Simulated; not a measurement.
Os IV, configuration [Kr] 4d10 4f14 5s1.5 5p6 5d5 6s0.5 (fractional occupations, a model configuration).

Calculated with a radial shooting solver on a logarithmic mesh with Libxc functionals: Dirac Kohn-Sham, B86b exchange with PBE correlation, spin-unpolarised, spherical densities, finite nucleus; open shells fill j = l - 1/2 first; Fermi nuclear charge, rms radius 5.4126 fm.

Energy parts (Ry):
part                       energy
total                 -34552.5140
kinetic                39200.8149
electron-nucleus      -86374.8131
Hartree                13303.4854
exchange-correlation    -682.0012

Orbitals (lengths in bohr, moments of r in powers of bohr; r(90%) holds 90 % of the orbital's charge):
[
 {"orbital": "1s1/2", "occ.": "2", "eigenvalue (Ry)": "-5422.487", "<r>": "0.01774", "r(90%)": "0.0323", "small-component weight": "8.26e-02"},
 {"orbital": "2s1/2", "occ.": "2", "eigenvalue (Ry)": "-945.8445", "<r>": "0.07426", "r(90%)": "0.116", "small-component weight": "1.88e-02"},
 {"orbital": "2p1/2", "occ.": "2", "eigenvalue (Ry)": "-905.8782", "<r>": "0.06130", "r(90%)": "0.102", "small-component weight": "1.89e-02"},
 {"orbital": "2p3/2", "occ.": "4", "eigenvalue (Ry)": "-793.3207", "<r>": "0.06949", "r(90%)": "0.113", "small-component weight": "1.69e-02"},
 {"orbital": "3s1/2", "occ.": "2", "eigenvalue (Ry)": "-222.0491", "<r>": "0.1934", "r(90%)": "0.284", "small-component weight": "6.23e-03"},
 {"orbital": "3p1/2", "occ.": "2", "eigenvalue (Ry)": "-204.1231", "<r>": "0.1835", "r(90%)": "0.276", "small-component weight": "6.17e-03"},
 {"orbital": "3p3/2", "occ.": "4", "eigenvalue (Ry)": "-179.5769", "<r>": "0.1986", "r(90%)": "0.297", "small-component weight": "5.61e-03"},
 {"orbital": "3d3/2", "occ.": "4", "eigenvalue (Ry)": "-149.4778", "<r>": "0.1734", "r(90%)": "0.270", "small-component weight": "5.50e-03"},
 {"orbital": "3d5/2", "occ.": "6", "eigenvalue (Ry)": "-144.1608", "<r>": "0.1781", "r(90%)": "0.276", "small-component weight": "5.34e-03"},
 {"orbital": "4s1/2", "occ.": "2", "eigenvalue (Ry)": "-48.86648", "<r>": "0.4317", "r(90%)": "0.620", "small-component weight": "2.07e-03"},
 {"orbital": "4p1/2", "occ.": "2", "eigenvalue (Ry)": "-41.33392", "<r>": "0.4357", "r(90%)": "0.634", "small-component weight": "1.98e-03"},
 {"orbital": "4p3/2", "occ.": "4", "eigenvalue (Ry)": "-35.56968", "<r>": "0.4692", "r(90%)": "0.682", "small-component weight": "1.77e-03"},
 {"orbital": "4d3/2", "occ.": "4", "eigenvalue (Ry)": "-23.19274", "<r>": "0.4823", "r(90%)": "0.722", "small-component weight": "1.57e-03"},
 {"orbital": "4d5/2", "occ.": "6", "eigenvalue (Ry)": "-22.12468", "<r>": "0.4936", "r(90%)": "0.738", "small-component weight": "1.51e-03"},
 {"orbital": "5s1/2", "occ.": "1.5", "eigenvalue (Ry)": "-9.17787", "<r>": "1.001", "r(90%)": "1.43", "small-component weight": "4.94e-04"},
 {"orbital": "5p1/2", "occ.": "2", "eigenvalue (Ry)": "-6.83239", "<r>": "1.087", "r(90%)": "1.58", "small-component weight": "4.18e-04"},
 {"orbital": "4f5/2", "occ.": "6", "eigenvalue (Ry)": "-6.45817", "<r>": "0.5505", "r(90%)": "0.897", "small-component weight": "1.13e-03"},
 {"orbital": "4f7/2", "occ.": "8", "eigenvalue (Ry)": "-6.25124", "<r>": "0.5584", "r(90%)": "0.911", "small-component weight": "1.10e-03"},
 {"orbital": "5p3/2", "occ.": "4", "eigenvalue (Ry)": "-5.90658", "<r>": "1.181", "r(90%)": "1.71", "small-component weight": "3.59e-04"},
 {"orbital": "5d3/2", "occ.": "4", "eigenvalue (Ry)": "-2.76449", "<r>": "1.553", "r(90%)": "2.35", "small-component weight": "2.07e-04"},
 {"orbital": "5d5/2", "occ.": "1", "eigenvalue (Ry)": "-2.66599", "<r>": "1.596", "r(90%)": "2.41", "small-component weight": "1.96e-04"},
 {"orbital": "6s1/2", "occ.": "0.5", "eigenvalue (Ry)": "-2.30250", "<r>": "2.427", "r(90%)": "3.46", "small-component weight": "9.52e-05"},
 {"orbital": "6p1/2", "occ.": "0", "eigenvalue (Ry)": "-1.76548", "<r>": "2.801", "r(90%)": "4.01", "small-component weight": "7.24e-05"},
 {"orbital": "6p3/2", "occ.": "0", "eigenvalue (Ry)": "-1.63275", "<r>": "2.998", "r(90%)": "4.28", "small-component weight": "6.48e-05"}
]

The highest occupied level is 6s1/2 at -31.327 eV. Summed over all electrons, <r^2> = 38.70 bohr^2, which gives a Langevin (diamagnetic) susceptibility term of -30.7 x 10^-6 cm^3/mol. The density falls to 0.001 e/bohr^3 at r = 3.55 bohr. The electron density at the nucleus is 1.675e+06 e/bohr^3.

The run behind this took 0.11 s (wall time) on one thread (processor not recorded).
